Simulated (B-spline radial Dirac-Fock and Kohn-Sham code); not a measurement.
Form factor and incoherent scattering function of Pu

System: atomic plutonium, configuration [Rn] 5f7 7s1 (an excited configuration).

These are calculated numbers from a B-spline atomic structure program; the model is Dirac-Fock densities. f₀ is the Fourier transform of the spherical electron density, S the Waller-Hartree incoherent function, and s = sin θ/λ.

```
s (Å⁻¹)      f₀       S
      0  94.000   0.000
   0.05  92.394   2.073
    0.1  88.707   5.684
   0.15  84.219   9.218
    0.2  79.447  12.368
   0.25  74.742  15.221
    0.3  70.340  17.941
   0.35  66.340  20.540
    0.4  62.739  22.972
   0.45  59.488  25.229
    0.5  56.529  27.343
    0.6  51.299  31.281
    0.7  46.792  34.928
    0.8  42.877  38.308
    0.9  39.465  41.438
      1  36.466  44.319
    1.1  33.796  46.929
    1.2  31.383  49.258
    1.4  27.144  53.186
    1.6  23.565  56.455
    1.8  20.627  59.356
      2  18.313  62.022
    2.5  14.678  67.894
      3  12.588  72.607
    3.5  10.838  76.149
      4   9.188  78.795
      5   6.651  82.539
      6   5.299  85.135
```

f₀ starts at the number of electrons, 94, and has fallen to half at s ≈ 0.70 Å⁻¹. The sum of ⟨r²⟩ over the electrons is 95.40 bohr². It fixes the forward electron scattering factor, f_e(0) = (a₀/3)Σ⟨r²⟩ = 16.828 Å.
